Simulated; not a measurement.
Values are calculated unless marked as measured or tabulated.
Ionisation ladder of mendelevium, from Md66+ to Md87+. Each ion is in the ground configuration listed by NIST, and IE = E(next ion) - E(this ion). Code: a radial shooting solver on a logarithmic mesh with Libxc functionals. Model: Dirac Kohn-Sham, exchange-only PBE, spin-unpolarised, spherical densities, finite nucleus; open shells fill j = l - 1/2 first; Fermi nuclear charge, rms radius 5.89 fm (estimated from 0.836 A^(1/3) + 0.57 fm).

species,configuration,"IE, Delta-SCF (eV)",-e(HOMO) (eV),HOMO,"IE, NIST (eV)",kind,error (eV)
Md66+,[Ar] 3d10 4s2 4p5,4809.0,4766.7,4p3/2,4800,theory,+9.0
Md67+,[Ar] 3d10 4s2 4p4,4893.8,4851.4,4p3/2,4890,theory,+3.8
Md68+,[Ar] 3d10 4s2 4p3,4978.7,4936.3,4p3/2,4970,theory,+8.7
Md69+,[Ar] 3d10 4s2 4p2,5604.8,5557.3,4p1/2,5580,theory,+24.8
Md70+,[Ar] 3d10 4s2 4p1,5700.0,5652.4,4p1/2,5680,theory,+20.0
Md71+,[Ar] 3d10 4s2,5963.4,5916.8,4s1/2,5930,theory,+33.4
Md72+,[Ar] 3d10 4s1,6056.9,6010.0,4s1/2,6030,theory,+26.9
Md73+,[Ar] 3d10,9437.9,9342.1,3d5/2,9430,theory,+7.9
Md74+,[Ar] 3d9,9630.4,9533.9,3d5/2,9620,theory,+10.4
Md75+,[Ar] 3d8,9824.3,9727.1,3d5/2,9810,theory,+14.3
Md76+,[Ar] 3d7,10019.6,9921.7,3d5/2,10020,theory,-0.4
Md77+,[Ar] 3d6,10216.2,10117.7,3d5/2,10220,theory,-3.8
Md78+,[Ar] 3d5,10414.2,10315.0,3d5/2,10410,theory,+4.2
Md79+,[Ar] 3d4,10941.7,10837.5,3d3/2,10930,theory,+11.7
Md80+,[Ar] 3d3,11151.1,11046.2,3d3/2,11130,theory,+21.1
Md81+,[Ar] 3d2,11361.9,11256.3,3d3/2,11350,theory,+11.9
Md82+,[Ar] 3d1,11574.0,11467.8,3d3/2,11560,theory,+14.0
Md83+,[Ar],12157.2,12067.0,3p3/2,12130,theory,+27.2
Md84+,[Ne] 3s2 3p5,12337.6,12247.3,3p3/2,12310,theory,+27.6
Md85+,[Ne] 3s2 3p4,12518.3,12427.9,3p3/2,12500,theory,+18.3
Md86+,[Ne] 3s2 3p3,12699.0,12608.7,3p3/2,12680,theory,+19.0
Md87+,[Ne] 3s2 3p2,14625.0,14520.0,3p1/2,14560,theory,+65.0

Reference values: NIST Atomic Spectra Database (exp. = measured, semi-emp. = semi-empirical, theory = theoretical value adopted there). The ionisation energy per charge of the ion left behind rises most, in proportion, at Md73+ ([Ar] 3d10), from 82.971 to 127.54 eV. Spin polarisation and multiplet splitting are left out, so open shells lie too high by an amount that depends on their filling.

Beside tabulated values, note that spin-unpolarised runs miss the spin-polarisation part of the exchange energy of open shells.

Timing: 23 timed runs behind this needed 0.07 to 0.12 s of wall time each (median 0.09 s), on one thread (processor not recorded).
